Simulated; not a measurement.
One start relaxed at several levels (unnamed code in def2-TZVP; correlated levels with the program's default frozen cores; PBE unrestricted, r2SCAN unrestricted, B3LYP (VWN5) unrestricted, PBE0 unrestricted, CCSD(T) unrestricted): LiCl, multiplicity 1.

```xyz
2

Li    -0.6159    -0.5437    -0.5679
Cl     0.6159     0.5437     0.5679
```
Charge 0, spin multiplicity 1.

CCSD(T) started from a stationary point reached with PBE0/def2-TZVP. Bonds are judged by distance (1.2 times the sum of covalent radii, 1.32 for bridging hydrogen, 1.5 where pieces are held stiffly; atoms across a flat four-ring of two O, N, S or halogen bridges, and doubly bridged s-block atoms, are not joined).

```json
[
 {"level": "PBE", "first stationary point": "minimum", "lowering from it (kcal/mol)": "0.0", "final structure": "same bonds", "point group": "C∞v", "Cl–Li bonds (Å)": "2.020", "lowest mode (cm⁻¹)": "645", "rough cost (core-s, shared machine)": "9"},
 {"level": "r2SCAN", "first stationary point": "minimum", "lowering from it (kcal/mol)": "0.0", "final structure": "same bonds", "point group": "C∞v", "Cl–Li bonds (Å)": "2.025", "lowest mode (cm⁻¹)": "647", "rough cost (core-s, shared machine)": "20"},
 {"level": "B3LYP (VWN5)", "first stationary point": "minimum", "lowering from it (kcal/mol)": "0.0", "final structure": "same bonds", "point group": "C∞v", "Cl–Li bonds (Å)": "2.017", "lowest mode (cm⁻¹)": "650", "rough cost (core-s, shared machine)": "9"},
 {"level": "PBE0", "first stationary point": "minimum", "lowering from it (kcal/mol)": "0.0", "final structure": "same bonds", "point group": "C∞v", "Cl–Li bonds (Å)": "2.014", "lowest mode (cm⁻¹)": "656", "rough cost (core-s, shared machine)": "10"},
 {"level": "CCSD(T)", "first stationary point": "minimum", "lowering from it (kcal/mol)": "0.0", "final structure": "same bonds", "point group": "C∞v", "Cl–Li bonds (Å)": "2.027", "lowest mode (cm⁻¹)": "651", "rough cost (core-s, shared machine)": "70 (from a pre-relaxed start)"}
]
```

No other multiplicity that converged ends lower.
PBE, r2SCAN, B3LYP (VWN5), PBE0: At the end point <S²> = 0.00.
CCSD(T): At the end point <S²> of the reference = 0.00.
CCSD(T): Frozen core orbitals: 5, fewer than the noble-gas cores hold.
